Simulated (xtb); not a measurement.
xtb input (GFN1-xTB):

```bash
xtb mol.xyz --gfn 1 --sp --chrg 0 --uhf 1
```
mol.xyz:
```
17

C     -2.67209312    -0.62425138    -0.35154875
C     -1.45613813     0.05459379     0.27227649
C     -0.18697092    -0.15340598    -0.55158460
C      1.05179778     0.51320877     0.05915452
C      2.25579131     0.37315127    -0.79546095
O      1.25394354    -0.09781658     1.34215466
H     -2.51958755    -1.70309509    -0.43384093
H     -3.56953010    -0.46101952     0.24806397
H     -2.86856991    -0.24140437    -1.35629713
H     -1.29158716    -0.32639311     1.28134334
H     -1.64531925     1.12856804     0.37275820
H     -0.32940499     0.24580255    -1.55999327
H      0.02248249    -1.22205192    -0.65742579
H      0.82505537     1.58108977     0.19561170
H      2.51443957     1.12859476    -1.52456288
H      2.79440729    -0.56579235    -0.80240885
H      2.08174420     0.23845490     1.70249391
```

End of the output:

```
 dipole moment from electron density (au)
     X       Y       Z
   0.4188   0.5724  -0.3390  total (Debye):    1.998

           -------------------------------------------------
          | TOTAL ENERGY              -21.128475889651 Eh   |
          | GRADIENT NORM               0.024389452792 Eh/α |
          | HOMO-LUMO GAP               6.300888697074 eV   |
           -------------------------------------------------

------------------------------------------------------------------------
------------------------------------------------------------------------
 total:
Note: The following floating-point exceptions are signalling: IEEE_DENORMAL
normal termination of xtb
 SCF:
```
